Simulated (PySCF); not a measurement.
Method: PBE-D3(BJ)/def2-TZVP // TPSS-D3(BJ)/def2-SVP in PySCF 2.14.0. Gas-phase values, no solvent. One relaxed conformer stands for a flexible species; it need not be the lowest. 

Reference species: [Ti(NH2)(CH3)3] (neutral, multiplicity 1).

```yaml
LUMO: -2.65 eV
coordination_number: 4
HOMO–LUMO gap: 3.26 eV
```

Changed species: [Ti(NH2)3(CH3)] (1 of 4 NH2 replaced by CH3; the reference has 3 of 4 NH2 replaced by CH3).

Task: What does the change do to the LUMO, coordination number and HOMO–LUMO gap?

Result: the LUMO rises by 0.77 eV, to -1.88 eV; the coordination number hardly moves; the HOMO–LUMO gap goes up by 0.41 eV, to 3.67 eV.
